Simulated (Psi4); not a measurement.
The Psi4 input:
```
memory 2 GB

molecule {
0 2
  C    -0.01711389    0.13861103   -1.25945287
  Si    0.00774095   -0.06609183    0.57241213
  H    -0.92959358    0.22915764   -1.82227983
  H     0.88009381    0.20740535   -1.84926448
  H     0.03350168    1.24334789    1.24448153
  H    -1.19792114   -0.77868484    1.00294438
  H     1.20822931   -0.80760657    0.96706573
}

set basis def2-svp
set reference uks

energy('m11')
print_variables()
```

Task: What does this run give for the total energy, dipole moment?

Result: 
| Property | Value |
|---|---|
| total energy | -330.3486 Eh |
| dipole moment | 0.67 D |

These values belong to the state on which the SCF converged, which isn't shown to be the lowest.

Task: Roughly what does it cost on one core?

Result: around 11 core-seconds (rough).
